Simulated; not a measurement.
Values are calculated unless marked as measured or tabulated.
Species: Mc I. Configuration: [Rn] 5f14 6d10 7s2 7p3 (a chosen configuration; the ground configuration is not known). Code: a radial shooting solver on a logarithmic mesh with Libxc functionals. Model: scalar-relativistic Kohn-Sham, LDA (Slater exchange, VWN5 correlation), spin-polarised, spherical densities, point nucleus; open shells are filled with parallel spins first (spin-orbit coupling, left out, can overturn this in heavy ions); hard spherical wall at 5 bohr.

Normalised radial functions P(r) = r R(r), r in bohr:

r         6p down  7s down    7d up
0.002237   0.0241   0.0850   0.0001
0.002584   0.0297   0.0853   0.0002
0.003008   0.0368   0.0844   0.0003
0.003502   0.0456   0.0816   0.0004
0.004044   0.0556   0.0771   0.0006
0.004708   0.0682   0.0698   0.0009
0.005437   0.0823   0.0603   0.0013
0.006329   0.0997   0.0471   0.0019
0.00731    0.1186   0.0316   0.0028
0.00851    0.1409   0.0121   0.0040
0.009828   0.1639  -0.0092   0.0057
0.01144    0.1892  -0.0337   0.0081
0.01321    0.2129  -0.0576   0.0113
0.01538    0.2351  -0.0818   0.0159
0.01776    0.2508  -0.1012   0.0216
0.02068    0.2576  -0.1147   0.0296
0.02408    0.2495  -0.1174   0.0398
0.0278     0.2236  -0.1070   0.0516
0.03237    0.1729  -0.0801   0.0662
0.03738    0.1009  -0.0394   0.0815
0.04352    0.0020   0.0162   0.0978
0.05026   -0.1059   0.0738   0.1113
0.05851   -0.2191   0.1280   0.1202
0.06757   -0.3045   0.1593   0.1198
0.07866   -0.3451   0.1567   0.1058
0.09085   -0.3142   0.1127   0.0768
0.1058    -0.1969   0.0256   0.0292
0.1231    -0.0047  -0.0837  -0.0315
0.1422     0.2075  -0.1755  -0.0915
0.1655     0.3959  -0.2204  -0.1422
0.1912     0.4707  -0.1859  -0.1622
0.2226     0.3865  -0.0660  -0.1402
0.257      0.1507   0.0937  -0.0752
0.2992    -0.1957   0.2444   0.0278
0.3456    -0.5011   0.3018   0.1324
0.4023    -0.6626   0.2277   0.2137
0.4646    -0.5788   0.0418   0.2322
0.5409    -0.2428  -0.2039   0.1741
0.6247     0.2190  -0.3871   0.0538
0.7272     0.7068  -0.4394  -0.1104
0.8466     1.0521  -0.3120  -0.2677
0.9777     1.1767  -0.0555  -0.3703
1.138      1.1011   0.2779  -0.4009
1.314      0.8965   0.5664  -0.3467
1.53       0.6296   0.7705  -0.2093
1.767      0.3973   0.8402  -0.0210
2.057      0.2136   0.7937   0.2127
2.376      0.1038   0.6708   0.4375
2.766      0.0416   0.5039   0.6370
3.195      0.0150   0.3462   0.7395
3.719      0.0042   0.2032   0.6911
4.295      0.0010   0.0953   0.4490
5          0.0000   0.0000   0.0000

6p down: eigenvalue -82.380 eV, 4 radial nodes at r = 0.0436, 0.124, 0.275, 0.585 bohr, <r> = 1.08 bohr, 90 % of the charge inside 1.53 bohr. 7s down: eigenvalue -15.438 eV, 6 radial nodes at r = 0.00925, 0.0417, 0.110, 0.237, 0.477, 1.00 bohr, <r> = 2.02 bohr, 90 % of the charge inside 2.90 bohr. 7d up (empty): eigenvalue 11.612 eV, 4 radial nodes at r = 0.114, 0.288, 0.658, 1.79 bohr, <r> = 3.11 bohr, 90 % of the charge inside 4.10 bohr.

Cost: the run behind this took 0.41 s of wall time on one thread (processor not recorded).
